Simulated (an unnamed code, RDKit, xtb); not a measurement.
Species: C2HF3O (charge 0, singlet). SMILES: FC(F)(F)C=O

Atoms: O1, C2, C3, F4, F5, F6, H7. Bonds: O1-C2, C2-C3, C2-H7, C3-F4, C3-F5, C3-F6.

Optimised bond lengths (Å) and angles (degrees) at several levels: GFN-FF with xtb; MMFF94 with RDKit; UFF with RDKit; GFN1-xTB with xtb; B3LYP-D3(BJ)/def2-TZVP with the unnamed code.

```csv
coordinate,GFN-FF,MMFF94,UFF,GFN1-xTB,B3LYP-D3(BJ)/def2-TZVP
O1-C2,1.190,1.230,1.221,?,1.192
C2-C3,1.504,1.510,1.497,?,1.544
C2-H7,1.087,1.103,1.085,?,1.105
C3-F4,1.342,1.361,1.382,?,1.346
C3-F5,1.343,1.358,1.384,?,1.326
O1-C2-C3,122.8,126.3,120.9,?,122.8
O1-C2-H7,117.3,119.8,119.5,?,124.1
```

Question: Fill in the missing entries.

Answer: 
- O1-C2, GFN1-xTB: 1.186
- C2-C3, GFN1-xTB: 1.552
- C2-H7, GFN1-xTB: 1.106
- C3-F4, GFN1-xTB: 1.337
- C3-F5, GFN1-xTB: 1.322
- O1-C2-C3, GFN1-xTB: 123.2
- O1-C2-H7, GFN1-xTB: 124.9
